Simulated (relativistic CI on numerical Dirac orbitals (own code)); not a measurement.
Calculated levels, Ra XLI

Computed by Dirac-Coulomb-Breit CI, orbitals from a KLI potential per configuration, model QED, unscaled Slater integrals (own radial code, finite nucleus).

CI space (outside the closed core [Ar] 3d10): 4s2 4p6 4d10 4f2, 4s2 4p6 4d9 4f3, 4s2 4p6 4d10 4f 5s, 4s2 4p5 4d10 4f3, 4s2 4p6 4d10 4f 5p, 4s2 4p6 4d10 5s2, 4s 4p6 4d10 4f3, 4s2 4p6 4d10 5s 5p, 4s2 4p6 4d10 4f 5d, 4s2 4p6 4d9 4f2 5s, 4s2 4p6 4d10 5p2, 4s2 4p6 4d10 5s 5d, 4s2 4p6 4d9 4f 5s2, 4s2 4p6 4d10 4f 5f, 4s2 4p6 4d9 4f2 5p, 4s2 4p6 4d10 5p 5d. Levels of other configurations are missing.

The lowest level is 4s2 4p6 4d10 4f2 3H_4, with 82 % of that term; Hund's rules for 4s2 4p6 4d10 4f2 give 3H with J = 4, in agreement.

```
No.     Configuration  Term   J  E (cm⁻¹)    %  Landé g        jj configuration (%)
  1  4s2 4p6 4d10 4f2    3H   4         0   82    0.834                4f5/2^2 (99)
  2  4s2 4p6 4d10 4f2    3F   2     32317   75    0.756                4f5/2^2 (95)
  3  4s2 4p6 4d10 4f2    3H   5     86464  100    1.028           4f5/2 4f7/2 (100)
  4  4s2 4p6 4d10 4f2    1G   4    104383   45    1.065            4f5/2 4f7/2 (99)
  5  4s2 4p6 4d10 4f2    3F   3    106241  100    1.078           4f5/2 4f7/2 (100)
  6  4s2 4p6 4d10 4f2    3P   0    121191   81                         4f5/2^2 (93)
  7  4s2 4p6 4d10 4f2    3H   6    139487   63    1.099            4f5/2 4f7/2 (75)
  8  4s2 4p6 4d10 4f2    3P   2    152942   46    1.157            4f5/2 4f7/2 (92)
  9  4s2 4p6 4d10 4f2    3P   1    177279  100    1.496           4f5/2 4f7/2 (100)
 10  4s2 4p6 4d10 4f2    3F   4    198913   58    1.135               4f7/2^2 (100)
 11  4s2 4p6 4d10 4f2    1I   6    206372   63    1.057                4f7/2^2 (75)
 12  4s2 4p6 4d10 4f2    3P   2    252075   52    1.238                4f7/2^2 (97)
 13  4s2 4p6 4d10 4f2    1S   0    354713   82                         4f7/2^2 (93)
 14   4s2 4p6 4d9 4f3   5H°   4   2157060   32    0.925        4d5/2^5 4f5/2^3 (91)
 15   4s2 4p6 4d9 4f3   5H°   3   2157863   43    0.723        4d5/2^5 4f5/2^3 (83)
 16   4s2 4p6 4d9 4f3   5G°   2   2165806   80    0.401        4d5/2^5 4f5/2^3 (83)
 17   4s2 4p6 4d9 4f3   5I°   5   2178510   26    0.947        4d5/2^5 4f5/2^3 (88)
 18   4s2 4p6 4d9 4f3   3D°   2   2195876   26    1.165        4d5/2^5 4f5/2^3 (89)
 19   4s2 4p6 4d9 4f3   5K°   6   2198960   26    0.943        4d5/2^5 4f5/2^3 (91)
 20   4s2 4p6 4d9 4f3   3L°   7   2199322   36    0.941        4d5/2^5 4f5/2^3 (92)
 21   4s2 4p6 4d9 4f3   5D°   1   2206550   33    1.153        4d5/2^5 4f5/2^3 (86)
 22   4s2 4p6 4d9 4f3   3F°   4   2224882   21    1.069        4d5/2^5 4f5/2^3 (80)
 23   4s2 4p6 4d9 4f3   5H°   5   2232856   38    1.086  4d5/2^5 4f5/2^2 4f7/2 (87)
 24   4s2 4p6 4d9 4f3   5F°   3   2235224   24    1.113        4d5/2^5 4f5/2^3 (64)
 25   4s2 4p6 4d9 4f3   5D°   0   2238230   74                 4d5/2^5 4f5/2^3 (63)
 26   4s2 4p6 4d9 4f3   5G°   4   2247326   30    1.112  4d5/2^5 4f5/2^2 4f7/2 (78)
 27   4s2 4p6 4d9 4f3   5H°   6   2250582   38    1.115  4d5/2^5 4f5/2^2 4f7/2 (81)
 28   4s2 4p6 4d9 4f3   5G°   3   2251852   38    1.035  4d5/2^5 4f5/2^2 4f7/2 (87)
 29   4s2 4p6 4d9 4f3   3H°   4   2253655   35    1.026  4d5/2^5 4f5/2^2 4f7/2 (92)
 30   4s2 4p6 4d9 4f3   5D°   3   2255292   27    1.150  4d5/2^5 4f5/2^2 4f7/2 (72)
 31   4s2 4p6 4d9 4f3   5L°   8   2258576   52    1.052  4d5/2^5 4f5/2^2 4f7/2 (96)
 32   4s2 4p6 4d9 4f3   5K°   7   2266125   41    1.074  4d5/2^5 4f5/2^2 4f7/2 (90)
 33   4s2 4p6 4d9 4f3   5D°   2   2272920   37    1.497  4d5/2^5 4f5/2^2 4f7/2 (83)
 34   4s2 4p6 4d9 4f3   3F°   3   2273355   27    1.007  4d5/2^5 4f5/2^2 4f7/2 (61)
 35   4s2 4p6 4d9 4f3   3I°   5   2273992   25    1.046  4d5/2^5 4f5/2^2 4f7/2 (93)
 36   4s2 4p6 4d9 4f3   5G°   5   2280706   33    1.131  4d5/2^5 4f5/2^2 4f7/2 (79)
 37   4s2 4p6 4d9 4f3   3H°   4   2283894   21    1.074  4d5/2^5 4f5/2^2 4f7/2 (89)
 38   4s2 4p6 4d9 4f3   5G°   6   2284299   35    1.166  4d5/2^5 4f5/2^2 4f7/2 (76)
 39   4s2 4p6 4d9 4f3   3H°   5   2285061   38    1.072  4d5/2^5 4f5/2^2 4f7/2 (62)
 40   4s2 4p6 4d9 4f3   5L°   9   2285994   42    1.085  4d5/2^5 4f5/2^2 4f7/2 (80)
 41   4s2 4p6 4d9 4f3   5S°   2   2286201   24    1.264  4d5/2^5 4f5/2^2 4f7/2 (88)
 42   4s2 4p6 4d9 4f3   3F°   3   2288257   24    1.021  4d5/2^5 4f5/2^2 4f7/2 (46)
 43   4s2 4p6 4d9 4f3   5P°   1   2291236   29    1.501        4d5/2^5 4f5/2^3 (70)
 44   4s2 4p6 4d9 4f3   5D°   4   2293787   33    1.223  4d5/2^5 4f5/2^2 4f7/2 (86)
 45   4s2 4p6 4d9 4f3   5H°   7   2294292   31    1.143  4d5/2^5 4f5/2^2 4f7/2 (73)
 46   4s2 4p6 4d9 4f3   3I°   5   2299146   26    1.022  4d5/2^5 4f5/2^2 4f7/2 (59)
 47   4s2 4p6 4d9 4f3   3M°  10   2299491   44    1.091  4d5/2^5 4f5/2^2 4f7/2 (84)
 48   4s2 4p6 4d9 4f3   3K°   6   2299901   33    0.999  4d5/2^5 4f5/2^2 4f7/2 (89)
 49   4s2 4p6 4d9 4f3   5D°   1   2300694   44    1.024  4d5/2^5 4f5/2^2 4f7/2 (85)
 50   4s2 4p6 4d9 4f3   5F°   2   2301750   20    1.023        4d5/2^5 4f5/2^3 (56)
 51   4s2 4p6 4d9 4f3   3I°   7   2304379   35    1.063  4d5/2^5 4f5/2^2 4f7/2 (93)
 52   4s2 4p6 4d9 4f3   3F°   4   2308093   19    1.062  4d5/2^5 4f5/2^2 4f7/2 (59)
 53   4s2 4p6 4d9 4f3   3F°   2   2308161   43    0.821  4d5/2^5 4f5/2^2 4f7/2 (73)
 54   4s2 4p6 4d9 4f3   3L°   8   2309520   27    1.109  4d5/2^5 4f5/2^2 4f7/2 (78)
 55   4s2 4p6 4d9 4f3   3H°   6   2310052   25    1.102  4d5/2^5 4f5/2^2 4f7/2 (89)
 56   4s2 4p6 4d9 4f3   3G°   3   2319562   25    1.100  4d5/2^5 4f5/2^2 4f7/2 (85)
 57   4s2 4p6 4d9 4f3   3P°   0   2320183   49           4d5/2^5 4f5/2^2 4f7/2 (66)
 58   4s2 4p6 4d9 4f3   3H°   4   2321489   26    1.022  4d5/2^5 4f5/2^2 4f7/2 (54)
 59   4s2 4p6 4d9 4f3   5H°   6   2322844   34    1.092  4d5/2^5 4f5/2^2 4f7/2 (79)
 60   4s2 4p6 4d9 4f3   3D°   2   2324343   28    1.213  4d5/2^5 4f5/2^2 4f7/2 (88)
 61   4s2 4p6 4d9 4f3   3K°   8   2334271   31    1.082  4d5/2^5 4f5/2^2 4f7/2 (74)
 62   4s2 4p6 4d9 4f3   3F°   2   2336144   38    0.881  4d5/2^5 4f5/2^2 4f7/2 (89)
 63   4s2 4p6 4d9 4f3   1H°   5   2337235   23    1.036  4d5/2^5 4f5/2^2 4f7/2 (65)
 64   4s2 4p6 4d9 4f3   3F°   4   2342259   26    1.176  4d5/2^5 4f5/2 4f7/2^2 (83)
 65   4s2 4p6 4d9 4f3   3S°   1   2344789   31    1.638  4d5/2^5 4f5/2^2 4f7/2 (75)
 66   4s2 4p6 4d9 4f3   3D°   1   2344988   55    0.952  4d5/2^5 4f5/2^2 4f7/2 (93)
 67   4s2 4p6 4d9 4f3   3G°   4   2346332   28    1.036  4d5/2^5 4f5/2^2 4f7/2 (61)
 68   4s2 4p6 4d9 4f3   3I°   6   2346380   33    1.085  4d5/2^5 4f5/2^2 4f7/2 (51)
 69   4s2 4p6 4d9 4f3   3G°   3   2347825   40    0.994  4d5/2^5 4f5/2^2 4f7/2 (83)
 70   4s2 4p6 4d9 4f3   5L°   9   2350142   35    1.079  4d5/2^5 4f5/2 4f7/2^2 (73)
```

Energies count from the lowest computed level; ° marks odd parity. Filled j subshells are mostly left out of the jj labels.

The mean weight of the leading LS term, summed over parents, in these 70 levels is 41 %, and that of the leading jj configuration (from the same eigenvectors) 81 %, so jj coupling describes them better and the LS labels are nominal.

At this charge energies of transitions that change n are usually good to better than 1 %, and those within a shell (Δn = 0) to a few per cent. Terms inside the open d or f shell come out 10 to 20 % too wide with unscaled integrals.

LS names give the leading component of a level, which can be under half, so a name can repeat, a term be missing and a line seem to break the LS rules.

Cost: the run behind this needed 3.4 s on one thread (processor not recorded).
